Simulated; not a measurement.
A set of 12 reactions (ligand exchange), with CCSD(T)/CBS values in kJ/mol:

| reaction | ΔE |
| --- | --- |
| `[SiH3][Se][GaH][Cl]` + CH₃SH → `C[S][GaH][Cl]` + `[SiH3][SeH]` | 18.5 |
| `[CH3][SnH]([CH3])[OH]` + H₂S → `[CH3][SnH]([OH])[SH]` + CH₄ | -90.5 |
| `C=NC[TeH]` + PH₃ → `P[TeH]` + `C=NC` | -61.0 |
| `BN([SiH3])[SiH3]` + `N[SiH2]S` → `[SiH3]N[SiH2]S` + `BN[SiH3]` | -17.8 |
| `NC(O)O[SiH3]` + `O[SiH2]S` → `O[SiH2]S[SiH3]` + `NC(O)O` | 20.2 |
| `[Cl][In]([Cl])[GeH3]` + HCl → `[Cl][In]([Cl])[Cl]` + GeH₄ | -32.0 |
| `FB(F)N[SiH3]` + `NC[SeH]` → `NC[Se][SiH3]` + `NB(F)F` | -27.0 |
| `[OH][SnH2][SH]` + H₂S → `[SH][SnH2][SH]` + H₂O | -40.7 |
| `O[SiH](F)N[Si](O)(F)F` + NH₃ → `N[SiH](O)F` + `N[Si](O)(F)F` | 9.9 |
| `O[SiH](F)N[Si](O)(F)F` + `NBS` → `O[SiH](F)NBS` + `N[Si](O)(F)F` | 14.2 |
| `FC1([SeH])C[SiH2]1` + `OPO` → `OP(O)[SeH]` + `FC1C[SiH2]1` | -57.1 |
| `[CH3][Al]([CH3])[AlH][Cl]` + `N=C=O` → `[CH3][Al]([CH3])[N]=C=O` + `[AlH2][Cl]` | -153.5 |

Gas-phase electronic energies from the program, PBE0-D4/def2-TZVP geometries. CCSD(T)/CBS adds triple-zeta CCSD(T) − MP2 to the extrapolated MP2 energy (def2 sets, frozen cores). This one scheme is used for every species. Functionals use def2-TZVPP. B3LYP here is the variant with VWN-RPA as its local correlation; programs differ in this. def2 core potentials past Kr. For Ga, Ge, In, Se, Sn, Te outer-core shells are correlated without core-valence functions, which leaves a few kJ/mol of doubt a bond. Scalar relativity is left out up to krypton. Each species was taken in one conformer, which may not be the lowest.

**Question.** Give the mean, mean absolute and largest difference (level minus CCSD(T)/CBS, kJ/mol) for: PBE-D4, PBE0-D4, ωB97M-V, B2PLYP, r2SCAN, PBE0, B3LYP, HF/def2-TZVPP, SCS-MP2/def2-TZVPP, CCSD/def2-TZVPP, HF/def2-QZVPP, MP2/def2-QZVPP, MP2/CBS(def2), CCSD/CBS(def2). (An estimate is asked.)

**Answer.** The program gave:
```tsv
level	mean	mean absolute	largest
PBE-D4	-0.9	6.6	22.3
PBE0-D4	-2.1	5.3	13.5
ωB97M-V	-1.4	2.6	-9.8
B2PLYP	-1.1	3.8	-7.5
r2SCAN	-2.7	3.7	-13.6
PBE0	-2.6	5.3	13.3
B3LYP	-1.6	5.1	-10.2
HF/def2-TZVPP	-3.9	11.0	-25.2
SCS-MP2/def2-TZVPP	0.7	3.9	-11.3
CCSD/def2-TZVPP	1.6	2.9	6.3
HF/def2-QZVPP	-3.7	11.5	-26.1
MP2/def2-QZVPP	-1.2	2.5	-12.4
MP2/CBS(def2)	-2.0	3.0	-12.3
CCSD/CBS(def2)	-0.2	1.5	-3.6
```

The largest T1 diagnostic in the set is 0.018, for `N=C=O` (customary mark 0.02).

CCSD(T)/CBS is a level of theory with its own doubt, and the functionals carry their triple-zeta basis error, so these figures describe this set and don't rank the functionals.

Wall-clock times of runs on species here (2 to 12 atoms): PBE-D4/def2-TZVPP single point (45 runs), 0.2 to 5.5 s each on 2 to 4 threads, plus one NVIDIA H100 GPU for one of the runs; wB97M-V/def2-TZVPP single point (45 runs), 0.55 to 26 s each on 2 to 4 threads, plus one NVIDIA H100 GPU for one of the runs; MP2/def2-QZVPP single point (34 runs), 4.1 to 49 s each on 2 to 4 threads, plus one NVIDIA H100 GPU for 2 of the runs; PBE0-D4/def2-TZVP vibrational analysis (39 runs), 0.8 s to 3.5 min each on 2 to 4 threads, plus one NVIDIA H100 GPU for one of the runs. They ran on various AMD EPYC, Arm Neoverse and Intel Xeon processors (where recorded). Some hosts and some GPUs were shared with other jobs. The program was a development build.
